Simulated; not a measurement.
Reaction (atomization): `C[O][Al]([SH])[Br]` → Al• + Br• + C• + 4 H• + O• + S•

Computed with an electronic-structure code on PBE0-D4/def2-TZVP structures; ΔE is electronic, products minus reactants. CCSD(T)/CBS adds triple-zeta CCSD(T) − MP2 to the extrapolated MP2 energy (def2 sets, frozen cores). This one scheme is used for every species, atoms too. DFT in def2-TZVPP. B3LYP here is the variant with VWN-RPA as its local correlation; programs differ in this. No spin–orbit coupling; open shells (•) take unrestricted orbitals. Spin–orbit coupling would lower the free atoms: a little for Al, C, O, S; clearly for Br. Bonds to Br are less sure, by a few kJ/mol each and by 10 to 20 or more in all where they break to atoms, as the def2 sets lack core-valence functions. Scalar relativity is left out up to krypton. One conformer a species, not always the lowest.

```csv
level,ΔE (eV),difference from CCSD(T)/CBS
r2SCAN-D4,33.30,0.07
B97M-V,33.23,0.00
B3LYP-D4,32.82,-0.41
r2SCANh-D4,33.07,-0.16
ωB97M-V,33.14,-0.09
revPBE,32.03,-1.20
r2SCAN,33.25,0.02
PBE0,32.76,-0.47
B3LYP,32.46,-0.77
r2SCAN0,32.66,-0.57
BHLYP,31.65,-1.58
LC-ωPBE,32.77,-0.46
HF/def2-SVP,24.25,-8.98
CCSD(T)/def2-SVP,31.03,-2.20
SCS-MP2/def2-TZVPP,32.65,-0.58
CCSD(T)/def2-TZVPP,32.22,-1.01
CCSD(T)/CBS,33.23,0
```

Largest T1 diagnostic among the species: 0.018.

At CCSD(T), def2-SVP lies −2.20 eV from the extrapolated value and def2-TZVPP −1.02 eV: correlation converges slowly with the basis, and small sets miss more of it in the bonded molecule than in its fragments. From r2SCAN to r2SCAN0 (25 % exact exchange), in def2-TZVPP and without D4, ΔE moves by −0.59 eV: exact exchange takes away binding that semilocal exchange gives to molecules.

For atomizations the MP2-based limit and the directly extrapolated one differ by several kJ/mol either way, and by 10 to 25 for some Ge, Se and Sn compounds, so smaller differences from it don't rank the levels.

Wall times of runs on species here (9 atoms): PBE0-D4/def2-TZVPP single point, 3.2 s; B3LYP-D4/def2-TZVPP single point, 4.9 s; CCSD(T)/def2-SVP single point, 6.5 s; B97M-V/def2-TZVPP single point, 10 s; PBE0-D4/def2-TZVP relaxation, 45 s; CCSD(T)/def2-TZVPP single point, 3 min. They ran on 4 threads (processor not recorded). The program was a development build.
